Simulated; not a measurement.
Values are calculated unless marked as measured or tabulated.
Mean orbital radii <r> (bohr) of neutral francium, [Rn] 7s1, at several levels of relativity; Dirac values are averaged over j with weights 2j + 1. Spin-unpolarised spherical Kohn-Sham, PBE, point nucleus unless stated (finite: rms radius 5.6951 fm), a radial shooting solver on a logarithmic mesh with Libxc functionals. A level marked "c x" has the speed of light scaled by that factor.

shell  non-rel.  Dirac, c x 2  Dirac, c x 5  Dirac, c x 100  change of magnitude, last against first (%)
3p       0.1733        0.1707        0.1729          0.1733                                        0.00
3d       0.1506        0.1500        0.1505          0.1506                                        0.00
4s       0.3940        0.3838        0.3924          0.3940                                        0.00
4p       0.3949        0.3897        0.3940          0.3949                                        0.00
4d       0.3944        0.3936        0.3943          0.3944                                        0.00
4f       0.3897        0.3914        0.3900          0.3897                                        0.00
5s       0.8397        0.8193        0.8365          0.8397                                        0.00
5p       0.8851        0.8754        0.8836          0.8851                                        0.00
5d        1.021         1.024         1.022           1.021                                        0.00
6s        1.985         1.936         1.977           1.985                                        0.00
6p        2.309         2.295         2.307           2.309                                        0.00
7s        6.161         6.026         6.140           6.161                                        0.00

Cost: 4 timed runs behind this took 0.19 to 0.27 s of wall time each, on one thread (processor not recorded).
